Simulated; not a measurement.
CH8SeSi2 can be A, `[SiH3]C[SiH2][SeH]`, or B, `[SiH3]C[Se][SiH3]`.

Isolated molecules relaxed with PBE0-D4/def2-TZVP; ΔE leaves out vibrations. CCSD(T)/CBS is the MP2 limit (def2-TZVPP, def2-QZVPP) plus CCSD(T) − MP2 in def2-TZVPP, frozen cores. DFT in def2-TZVPP. B3LYP here is the variant with VWN-RPA as its local correlation; programs differ in this. For Se outer-core shells are correlated without core-valence functions, which leaves a few kJ/mol of doubt a bond. Scalar relativity is left out up to krypton. Each species was taken in one conformer, which may not be the lowest.

A:

```xyz
12

Si    1.568    0.200   -0.665
C    -0.295    0.158   -0.893
Si   -1.267    0.330    0.690
Se   -0.490   -1.039    2.345
H     2.068   -1.116   -0.193
H     2.230    0.520   -1.960
H     1.944    1.245    0.324
H    -0.596    0.976   -1.558
H    -0.572   -0.777   -1.392
H    -1.093    1.690    1.262
H    -2.712    0.075    0.454
H    -0.783   -2.262    1.584
```

B:

Z-matrix (Å, degrees):
```
Si
C 1 1.876
H 1 1.491 2 110.3
H 1 1.484 2 109.2 3 119.8
H 1 1.485 2 109.9 3 -119.9
Se 2 1.973 1 110.7 3 -180.0
H 2 1.091 1 113.1 3 57.4
H 2 1.092 1 111.1 3 -63.5
Si 6 2.270 2 97.9 1 -85.8
H 9 1.483 6 105.5 2 -174.3
H 9 1.485 6 112.7 2 65.8
H 9 1.487 6 109.9 2 -55.2
```

Task: Which is lower in electronic energy at CCSD(T)/CBS, and by how much? (Best estimate.)

Result: the program gave: A, by 14.2 kcal/mol.

Task: Give E(B) − E(A) in kcal/mol with B2PLYP, B3LYP-D4, CCSD(T)/def2-TZVPP, PBE0-D4, MP2/def2-TZVPP, CCSD/def2-TZVPP, r2SCAN-D4. (An estimate is asked.)

Result: the program gave: B2PLYP 13.7, B3LYP-D4 13.6, CCSD(T)/def2-TZVPP 13.9, PBE0-D4 14.6, MP2/def2-TZVPP 14.0, CCSD/def2-TZVPP 14.2, r2SCAN-D4 15.0. None reverses the order clearly.

Largest T1 diagnostic: 0.010.

From PBE to PBE0 (25 % exact exchange), in def2-TZVPP and without D4, E(B) − E(A) moves by +0.9 kcal/mol.

Wall times of runs on species here (12 atoms): PBE0-D4/def2-TZVPP single point (2 runs), 2.8 to 4.4 s each; r2SCAN-D4/def2-TZVPP single point (2 runs), 3.4 to 4.3 s each; B3LYP-D4/def2-TZVPP single point (2 runs), 4.5 to 6.5 s each; PBE0-D4/def2-TZVP relaxation (2 runs), 26 to 29 s each; PBE0-D4/def2-TZVP vibrational analysis, 2.5 min; CCSD(T)/def2-TZVPP single point (2 runs), 2 to 3.4 min each. They ran on 4 threads of AMD EPYC 7B13 or Intel Xeon Platinum 8581C. The hosts were shared, so the times are rough. The program was a development build.
